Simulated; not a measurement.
Reactions of `BC(C)N=C=C`.

Computed with an electronic-structure code on PBE0-D4/def2-TZVP structures; ΔE is electronic, products minus reactants. CCSD(T)/CBS adds triple-zeta CCSD(T) − MP2 to the extrapolated MP2 energy (def2 sets, frozen cores). This one scheme is used for every species. DFT in def2-TZVPP. Triplets are unrestricted, without spin–orbit coupling. For Br, Ga, Se outer-core shells are correlated without core-valence functions, which leaves a few kJ/mol of doubt a bond. Scalar relativity is left out up to krypton. One conformer a species, not always the lowest. Close contacts that the SMILES don't draw, and that count in the energies: Br···B 2.28 Å in `BC(C)Br`.

| reaction | HF/CBS(def2) (eV) | ωB97X-V (eV) | r2SCAN-D4 (eV) | CCSD(T)/CBS(def2) (eV) |
| --- | --- | --- | --- | --- |
| `BC(C)N=C=C` + H₂Se → `BC(C)[SeH]` + `C=C=N` | -0.07 | -0.13 | -0.14 | -0.16 |
| `BC(C)N=C=C` + H₂ → `BCN=C=C` + CH₄ | -0.91 | -0.71 | -0.72 | -0.68 |
| `BC(C)N=C=C` + HBr → `BC(C)Br` + `C=C=N` | -0.14 | -0.31 | -0.43 | -0.38 |
| `BC(C)N=C=C` → `BCC1CC=N1` | 0.03 | -0.18 | 0.08 | -0.14 |
| `BC(C)N=C=C` → `B/C(=C\C)N=C` | -0.38 | -0.35 | -0.32 | -0.45 |
| `BC(C)N=C=C` → `BCN=C=C` + `[CH2]` (triplet) | 2.97 | 4.62 | 4.27 | 4.54 |
| `BC(C)N=C=C` + `[OH][Ga]([OH])[OH]` → `C[O][Ga]([OH])[OH]` + `BCN=C=C` | 0.51 | 0.60 | 0.62 | 0.68 |
| `BC(C)N=C=C` + `[NH2][GaH2]` → `C[NH][GaH2]` + `BCN=C=C` | 0.38 | 0.40 | 0.40 | 0.45 |
| `BC(C)N=C=C` → `C=CB(C)C=N` | -1.20 | -1.16 | -1.13 | -1.31 |
| `BC(C)N=C=C` → `C=C=NB(C)C` | -2.36 | -2.39 | -2.60 | -2.43 |

Largest T1 diagnostic: 0.015, for `C=C=N`.

Wall times of runs on species here (2 to 14 atoms): PBE0-D4/def2-TZVPP single point (18 runs), 0.05 to 4.9 s each on 2 to 4 threads; CCSD(T)/def2-TZVPP single point (18 runs), 0.1 s to 19 min each on 2 to 4 threads, plus one NVIDIA H100 GPU for 2 of the runs. They ran on various AMD EPYC, Arm Neoverse and Intel Xeon processors (where recorded). Some hosts and some GPUs were shared, and the program was a development build.
